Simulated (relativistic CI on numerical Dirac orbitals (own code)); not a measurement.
What each ingredient does to the levels of Lr⁶⁺

Base calculation: Dirac-Coulomb-Breit CI, separate exchange-only KLI orbitals for each configuration, a model potential for QED, unscaled Slater integrals.

Configurations in the expansion (outside the closed core [Xe] 4f14 5d10): 5f¹¹6s²6p⁶, 5f¹³6s²6p⁴, 5f¹²6s²6p⁵, 5f¹⁰6s²6p⁶6d, 5f¹⁰6s²6p⁶7s, 5f¹⁰6s²6p⁶7p, 5f¹³6p⁶, 5f¹³6s6p⁵, 5f¹²6s6p⁶, 5f¹⁰6s²6p⁶8s, 5f¹⁰6s²6p⁶8p, 5f¹²6p⁶7s. Levels of other configurations are missing.

Variants: (1) QED terms removed; (2) only the first 3 configurations. Shifts of the energy above 5f¹¹6s²6p⁶ ⁴I°15/2, in cm⁻¹, for the lowest level and the first level of each name with at least 55 % of one term (blank where a level changes its place among those of its configuration and J or its character, or is not in the variant):

| Level | Base | Δ(1) | Δ(2) |
| --- | --- | --- | --- |
| 5f¹¹6s²6p⁶ ⁴I°15/2 | 0.0 | 0.0 | 0.0 |
| 5f¹¹6s²6p⁶ ⁴I°13/2 | 19075.4 | -73.4 | -6.7 |
| 5f¹¹6s²6p⁶ ⁴F°7/2 | 33602.1 | -60.7 | +122.1 |
| 5f¹¹6s²6p⁶ ²K°15/2 | 39110.9 | -64.6 | +50.8 |
| 5f¹¹6s²6p⁶ ⁴G°9/2 | 40519.7 | -70.0 | +123.7 |
| 5f¹¹6s²6p⁶ ²P°1/2 | 44704.8 | -56.3 | +65.8 |
| 5f¹¹6s²6p⁶ ²I°11/2 | 52622.9 | -53.4 | +115.3 |
| 5f¹¹6s²6p⁶ ⁴D°7/2 | 53038.9 | -63.5 | +213.0 |
| 5f¹¹6s²6p⁶ ²L°17/2 | 55927.6 | -70.8 | +106.2 |
| 5f¹¹6s²6p⁶ ²H°9/2 | 64185.1 | -74.8 | +199.8 |
| 5f¹¹6s²6p⁶ ²L°15/2 | 74641.2 | -136.2 | +90.4 |
| 5f¹¹6s²6p⁶ ⁴D°1/2 | 75482.6 | -130.7 | +209.7 |
| 5f¹²6s²6p⁵ ⁴I°15/2 | 76177.9 | +532.8 | -27.1 |
| 5f¹²6s²6p⁵ ⁴H°13/2 | 76579.6 | +530.1 | +23.6 |

At this charge configurations can still be misplaced by up to about 7 % of their energy. Terms inside the open d or f shell come out 10 to 20 % too wide with unscaled integrals. Levels and lines within the n = 5 or 6 shells can be off by up to 10 % or somewhat more, and those that change n by about 2 %, since core polarisation is missing. Levels that differ in their count of f electrons can be misplaced by several ten thousand cm⁻¹, since the correlation energy of f electrons is missing or only estimated; rates across such gaps can be off by orders of magnitude.

Ionisation energy from the two ground configurations alone: base 98.54 eV; QED terms removed 98.49 eV. The NIST ASD value (theoretical) is 96 eV. The gap of more than 2 % comes from missing correlation, or from a tabulated value that is itself an estimate.

LS names give the leading component of a level, which can be under half, so a name can repeat, a term be missing and a line seem to break the LS rules.

Cost: 3 timed runs behind this needed 0.93 to 5.5 s of wall time each, on one thread (processor not recorded).
